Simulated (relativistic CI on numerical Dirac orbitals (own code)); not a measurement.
**Calculated levels, Pu⁵²⁺**

Computed by Dirac-Coulomb-Breit CI, separate exchange-only KLI orbitals for each configuration, QED by a radiative potential, unscaled Slater integrals (own radial code, finite nucleus).

Configuration list (outside the closed core [Ar] 3d10): 4s²4p⁶4d⁶, 4s²4p⁶4d⁵4f, 4s²4p⁵4d⁷, 4s²4p⁴4d⁸, 4s4p⁶4d⁷, 4s4p⁶4d⁶4f, 4p⁶4d⁸, 4s4p⁵4d⁸, 4s²4p⁶4d⁵5s, 4s²4p⁶4d⁵5d, 4s²4p⁴4d⁷5s, 4s²4p⁶4d⁴5s², 4s4p⁶4d⁶5s, 4s²4p⁶4d⁵6s, 4p⁶4d⁷5s, 4s4p⁶4d⁵5s². Levels of other configurations are missing.

```
No.  Configuration  Term  J  E (cm⁻¹)   %  Landé g          jj configuration (%)
 41      4s²4p⁵4d⁷   ⁵G°  6   2418327  53    1.246          4p3/2^3 4d5/2^3 (86)
 42      4s²4p⁵4d⁷   ³G°  5   2433003  36    1.213          4p3/2^3 4d5/2^3 (79)
 43      4s²4p⁵4d⁷   ³D°  3   2446377  41    1.228          4p3/2^3 4d5/2^3 (81)
 44    4s²4p⁶4d⁵4f   ³F°  4   2446730  21    1.187              4d5/2 4f7/2 (77)
 45      4s²4p⁵4d⁷   ³P°  2   2447361  17    1.226              4d5/2 4f7/2 (52)
 46      4s²4p⁵4d⁷   ³P°  0   2461844  58                   4p3/2^3 4d5/2^3 (97)
 47    4s²4p⁶4d⁵4f   ³H°  6   2493633  25    1.201              4d5/2 4f7/2 (86)
 48      4s²4p⁵4d⁷   ³F°  4   2553354  50    1.255          4p3/2^3 4d5/2^3 (88)
 49      4s²4p⁵4d⁷   ³P°  2   2554328  32    1.237          4p3/2^3 4d5/2^3 (93)
 50      4s²4p⁵4d⁷   ³D°  3   2573677  16    1.180              4d5/2 4f7/2 (61)
 51    4s²4p⁶4d⁵4f   ³G°  5   2575278  17    1.130              4d5/2 4f7/2 (57)
 52      4s²4p⁵4d⁷   ³F°  4   2585178  24    1.206          4p3/2^3 4d5/2^3 (57)
 53      4s²4p⁵4d⁷   ³D°  3   2599053  26    1.261          4p3/2^3 4d5/2^3 (63)
 54    4s²4p⁶4d⁵4f   ³P°  1   2604576  19    1.142              4d5/2 4f7/2 (56)
 55      4s²4p⁵4d⁷   ³P°  2   2614625  14    1.205          4p3/2^3 4d5/2^3 (39)
 56      4s²4p⁵4d⁷   ³D°  3   2627387  38    1.188          4p3/2^3 4d5/2^3 (75)
 57      4s²4p⁵4d⁷   ³S°  1   2636879  16    1.285          4p3/2^3 4d5/2^3 (61)
 58    4s²4p⁶4d⁵4f   ³D°  1   2707790  18    0.892          4p3/2^3 4d5/2^3 (46)
 59    4s²4p⁶4d⁵4f   ⁵I°  4   2738537  20    1.053    4d3/2^3 4d5/2^2 4f5/2 (95)
 60    4s²4p⁶4d⁵4f   ³G°  3   2744645  20    1.068    4d3/2^3 4d5/2^2 4f5/2 (94)
 61    4s²4p⁶4d⁵4f   ⁷F°  2   2755750  23    1.057    4d3/2^3 4d5/2^2 4f5/2 (92)
 62    4s²4p⁶4d⁵4f   ³P°  0   2762954  30             4d3/2^3 4d5/2^2 4f5/2 (90)
 63    4s²4p⁶4d⁵4f   ³D°  1   2766969  27    0.930    4d3/2^3 4d5/2^2 4f5/2 (86)
 64    4s²4p⁶4d⁵4f   ⁵I°  5   2770116  26    1.009    4d3/2^3 4d5/2^2 4f5/2 (96)
 65    4s²4p⁶4d⁵4f   ³K°  6   2771789  29    0.996    4d3/2^3 4d5/2^2 4f5/2 (97)
 66    4s²4p⁶4d⁵4f   ³I°  5   2778690  19    1.089    4d3/2^3 4d5/2^2 4f5/2 (94)
 67    4s²4p⁶4d⁵4f   ⁵G°  3   2783781  22    0.942    4d3/2^3 4d5/2^2 4f5/2 (94)
 68    4s²4p⁶4d⁵4f   ³G°  4   2788863  20    1.080    4d3/2^3 4d5/2^2 4f5/2 (96)
 69    4s²4p⁶4d⁵4f   ⁵G°  2   2789763  47    0.738    4d3/2^3 4d5/2^2 4f5/2 (96)
 70    4s²4p⁶4d⁵4f   ³K°  7   2795980  31    1.036    4d3/2^3 4d5/2^2 4f5/2 (95)
 71    4s²4p⁶4d⁵4f   ³F°  3   2805437  24    1.049    4d3/2^3 4d5/2^2 4f5/2 (97)
 72    4s²4p⁶4d⁵4f   ¹I°  6   2821583  18    1.021    4d3/2^3 4d5/2^2 4f5/2 (94)
 73    4s²4p⁶4d⁵4f   ³F°  2   2822080  21    1.181    4d3/2^3 4d5/2^2 4f5/2 (95)
 74    4s²4p⁶4d⁵4f   ³L°  8   2825559  26    1.026    4d3/2^3 4d5/2^2 4f5/2 (97)
 75    4s²4p⁶4d⁵4f   ³H°  5   2826661  25    1.015    4d3/2^3 4d5/2^2 4f5/2 (95)
 76    4s²4p⁶4d⁵4f   ³H°  4   2827628  32    0.955    4d3/2^3 4d5/2^2 4f5/2 (96)
 77    4s²4p⁶4d⁵4f   ³H°  6   2835296  35    1.098    4d3/2^3 4d5/2^2 4f5/2 (91)
 78    4s²4p⁶4d⁵4f   ³G°  4   2841869  18    1.032    4d3/2^3 4d5/2^2 4f5/2 (94)
 79    4s²4p⁶4d⁵4f   ³P°  0   2843572  61             4d3/2^3 4d5/2^2 4f5/2 (95)
 80    4s²4p⁶4d⁵4f   ³P°  1   2845705  28    1.209    4d3/2^3 4d5/2^2 4f5/2 (94)
 81    4s²4p⁶4d⁵4f   ³F°  2   2859694  24    1.135    4d3/2^3 4d5/2^2 4f5/2 (95)
 82    4s²4p⁶4d⁵4f   ³D°  3   2869451  20    1.062    4d3/2^3 4d5/2^2 4f5/2 (91)
 83    4s²4p⁶4d⁵4f   ³H°  4   2879228  31    0.998    4d3/2^3 4d5/2^2 4f5/2 (89)
 84    4s²4p⁶4d⁵4f   ³H°  5   2882953  22    1.066    4d3/2^3 4d5/2^2 4f5/2 (77)
 85    4s²4p⁶4d⁵4f   ⁵F°  1   2884945  39    0.527    4d3/2^3 4d5/2^2 4f5/2 (90)
 86    4s²4p⁶4d⁵4f   ³F°  2   2887672  34    0.875    4d3/2^3 4d5/2^2 4f5/2 (93)
 87    4s²4p⁶4d⁵4f   ³G°  3   2889391  25    1.032    4d3/2^3 4d5/2^2 4f5/2 (89)
 88    4s²4p⁶4d⁵4f   ⁵D°  1   2897182  25    1.522    4d3/2^3 4d5/2^2 4f5/2 (94)
 89    4s²4p⁶4d⁵4f   ⁵F°  5   2897727  26    1.208    4d3/2^3 4d5/2^2 4f7/2 (79)
 90    4s²4p⁶4d⁵4f   ³I°  6   2899768  19    1.110    4d3/2^3 4d5/2^2 4f5/2 (58)
 91    4s²4p⁶4d⁵4f   ³F°  3   2902419  20    1.190    4d3/2^3 4d5/2^2 4f7/2 (72)
 92    4s²4p⁶4d⁵4f   ⁵F°  2   2903030  20    1.126    4d3/2^3 4d5/2^2 4f5/2 (90)
 93    4s²4p⁶4d⁵4f   ³G°  4   2904258  19    1.059    4d3/2^3 4d5/2^2 4f5/2 (83)
 94    4s²4p⁶4d⁵4f   ⁷F°  6   2904716  22    1.160    4d3/2^3 4d5/2^2 4f7/2 (64)
 95    4s²4p⁶4d⁵4f   ³I°  7   2908329  25    1.071    4d3/2^3 4d5/2^2 4f5/2 (86)
 96      4s²4p⁵4d⁷   ⁵G°  5   2914119  50    1.222  4p3/2^3 4d3/2^3 4d5/2^4 (81)
 97    4s²4p⁶4d⁵4f   ³H°  4   2914415  13    1.149    4d3/2^3 4d5/2^2 4f7/2 (52)
 98      4s²4p⁵4d⁷   ³D°  2   2925863  22    1.099  4p3/2^3 4d3/2^3 4d5/2^4 (54)
 99      4s²4p⁵4d⁷   ⁵F°  4   2927686  16    1.224    4d3/2^3 4d5/2^2 4f7/2 (49)
100    4s²4p⁶4d⁵4f   ³D°  1   2930386  17    0.956    4d3/2^3 4d5/2^2 4f7/2 (52)
101    4s²4p⁶4d⁵4f   ³F°  3   2932585  22    1.051    4d3/2^3 4d5/2^2 4f5/2 (79)
102    4s²4p⁶4d⁵4f   ³D°  3   2935003  17    1.280    4d3/2^3 4d5/2^2 4f7/2 (51)
103    4s²4p⁶4d⁵4f   ³H°  5   2938463  22    1.032    4d3/2^3 4d5/2^2 4f5/2 (81)
104      4s²4p⁵4d⁷   ³H°  6   2939834  38    1.149  4p3/2^3 4d3/2^3 4d5/2^4 (66)
105    4s²4p⁶4d⁵4f   ³F°  4   2947514  21    1.142    4d3/2^3 4d5/2^2 4f7/2 (57)
106      4s²4p⁵4d⁷   ¹D°  2   2949093  12    1.293  4p3/2^3 4d3/2^3 4d5/2^4 (52)
107    4s²4p⁶4d⁵4f   ³P°  0   2950094  39             4d3/2^3 4d5/2^2 4f7/2 (71)
108    4s²4p⁶4d⁵4f   ³G°  5   2954687  17    1.112    4d3/2^3 4d5/2^2 4f7/2 (47)
109    4s²4p⁶4d⁵4f   ³H°  6   2954941  18    1.132    4d3/2^3 4d5/2^2 4f7/2 (62)
110      4s²4p⁵4d⁷   ³G°  3   2959730  16    1.081  4p3/2^3 4d3/2^3 4d5/2^4 (64)
```

Energies count from the lowest computed level; ° marks odd parity. Filled j subshells are mostly left out of the jj labels.

The mean weight of the leading LS term, summed over parents, in these 70 levels is 26 %, and that of the leading jj configuration (from the same eigenvectors) 78 %, so the LS labels are nominal.

At this charge energies of transitions that change n are usually good to better than 1 %, and those within a shell (Δn = 0) to a few per cent.

LS names give the leading component of a level, which can be under half, so a name can repeat, a term be missing and a line seem to break the LS rules.

Cost: the calculation behind this needed 1.3 s (wall time) on one thread (processor not recorded).
